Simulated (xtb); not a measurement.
xtb input (GFN-FF):

```bash
xtb mol.xyz --gfnff --opt tight --chrg -1 --uhf 0
```
mol.xyz:
```
3

Cl    -0.00000000    -0.00000000    -2.60541295
I      0.00000000     0.00000000     0.00000000
Cl     0.00000000     0.00000000     2.60541295
```

End of the output:

```
         :::::::::::::::::::::::::::::::::::::::::::::::::::::
         ::                     SUMMARY                     ::
         :::::::::::::::::::::::::::::::::::::::::::::::::::::
         :: total energy              -1.193435719515 Eh    ::
         :: gradient norm              0.000000070525 Eh/a0 ::
         ::.................................................::
         :: bond energy               -0.039945678344 Eh    ::
         :: angle energy               0.000000000000 Eh    ::
         :: torsion energy             0.000000000000 Eh    ::
         :: repulsion energy           0.002836949233 Eh    ::
         :: electrostat energy        -1.154846622455 Eh    ::
         :: dispersion energy         -0.001480367949 Eh    ::
         :: HB energy                  0.000000000000 Eh    ::
         :: XB energy                  0.000000000000 Eh    ::
         :: bonded atm energy          0.000000000000 Eh    ::
         :: external energy            0.000000000000 Eh    ::
         :: add. restraining           0.000000000000 Eh    ::
         :: total charge              -1.000000000000 e     ::
         :::::::::::::::::::::::::::::::::::::::::::::::::::::

           -------------------------------------------------
          |                Property Printout                |
           -------------------------------------------------

molecular dipole:
                 x           y           z       tot (Debye)
 q only:        0.000       0.000       0.000       0.000
           -------------------------------------------------
          |                Geometry Summary                 |
           -------------------------------------------------

      molecular mass/u    :      197.8103471
   center of mass at/Å    :       -0.0000000      -0.0000000       0.0000000
  moments of inertia/u·Å² :        0.4432185E-33   0.4673142E+03   0.4673142E+03
rotational constants/cm⁻¹ :        0.3803459E+35   0.3607344E-01   0.3607344E-01

optimized geometry written to: xtbopt.xyz

           -------------------------------------------------
          | TOTAL ENERGY               -1.193435719515 Eh   |
          | GRADIENT NORM               0.000000070525 Eh/α |
           -------------------------------------------------
########################################################################
[WARNING] Runtime exception occurred
-1- gfnff_setup: Could not read topology file.
########################################################################

------------------------------------------------------------------------
------------------------------------------------------------------------
 total:
 SCF:
 ANC optimizer:
```
